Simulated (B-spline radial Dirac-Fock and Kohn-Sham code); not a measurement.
W⁴⁷⁺: K-LL lines in intermediate coupling

System: the W⁴⁷⁺ ion, 1s2 2s2 2p6 3s2 3p6 3d9.

Input file task.json (cfg lists n, l and occupation; rrms is the nuclear radius in fm):

```json
{"items": [{
  "Z": 74,
  "q": 47,
  "cfg": [[1, 0, 2], [2, 0, 2], [2, 1, 6], [3, 0, 2], [3, 1, 6], [3, 2, 9]],
  "A": 184,
  "rrms": 5.3658,
  "do": ["binding", "quiet", "double"]
}]}
```

Run with: `python xray_run.py task.json out`

The computed values come from a radial finite-basis atomic code: Dirac-Fock ΔSCF + Breit + QED. The two-hole levels come from diagonalising the Coulomb interaction among the jj configurations; intensities are independent-particle Coulomb rates. Kinetic energies are from the vacuum level. The model has no electron correlation. Open outer shells are spectators and are not coupled to the holes. The rates lack the Breit term, which in heavy atoms raises K-L1L1 and K-L1L2. Labels follow the leading weight; the literature often keeps the label of the LS limit.

| kinetic energy (eV) | J | leading jj holes (weight) | leading LS term (weight) | intensity (%) |
| --- | --- | --- | --- | --- |
| 42563.3 | 0 | L1L1 (1.00) | ¹S0 (1.00) | 11.6 |
| 43115.2 | 1 | L1L2 (1.00) | ³P1 (0.62) | 16.2 |
| 43158.3 | 0 | L1L2 (1.00) | ³P0 (1.00) | 2.2 |
| 43603.7 | 0 | L2L2 (1.00) | ³P0 (0.65) | 2.5 |
| 44439.3 | 1 | L1L3 (1.00) | ¹P1 (0.62) | 12.1 |
| 44520.6 | 2 | L1L3 (1.00) | ³P2 (1.00) | 3.0 |
| 44981.1 | 2 | L2L3 (1.00) | ¹D2 (0.68) | 37.6 |
| 45007.4 | 1 | L2L3 (1.00) | ³P1 (1.00) | 0.1 |
| 46305.4 | 0 | L3L3 (1.00) | ¹S0 (0.65) | 1.9 |
| 46356.1 | 2 | L3L3 (1.00) | ³P2 (0.68) | 12.8 |

The strongest line, by its leading LS label ¹D2, lies at 44981.1 eV. The mean weight of the leading component is 1.00 in jj and 0.79 in LS coupling, so jj labels describe these levels better.
